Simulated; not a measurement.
Gas-phase electronic energies from the program, PBE0-D4/def2-TZVP geometries. CCSD(T)/CBS is the MP2 limit (def2-TZVPP, def2-QZVPP) plus CCSD(T) − MP2 in def2-TZVPP, frozen cores. Functionals use def2-TZVPP. Each species was taken in one conformer, which may not be the lowest.

Consider the ligand exchange at the Si–C bond: `C/C=C/[SiH2]C` + `OC(F)(F)F` → `C[SiH2]OC(F)(F)F` + propene.

```tsv
species	RPA@PBE/def2-TZVPP energy (Eh)
`C/C=C/[SiH2]C`	-447.63871
`OC(F)(F)F`	-413.46673
`C[SiH2]OC(F)(F)F`	-743.18336
`C=CC`	-117.95670
```

(1) Work out ΔE.

Largest T1 diagnostic among the species: 0.011.

## Answers

(1) ΔE = (-743.18336) + (-117.95670) − (-447.63871) − (-413.46673) = -0.03462 Eh = -90.9 kJ/mol. CCSD(T)/CBS gives -92.0 kJ/mol.

Leaving LDA and LC-ωPBE aside and taking each functional with its dispersion term where it has one, the values, not all of them listed here, spread over 21.9 kJ/mol, from BHLYP-D4 to revPBE-D4. From BLYP to BHLYP (50 % exact exchange), in def2-TZVPP and without D4, ΔE moves by −8.0 kJ/mol.

Wall times of runs on species here: PBE0-D4/def2-TZVP vibrational analysis (3 runs), 38 s to 5 min each. They ran on 2 to 4 threads of Intel Xeon Platinum 8375C (where recorded). Some shared hosts; development build.
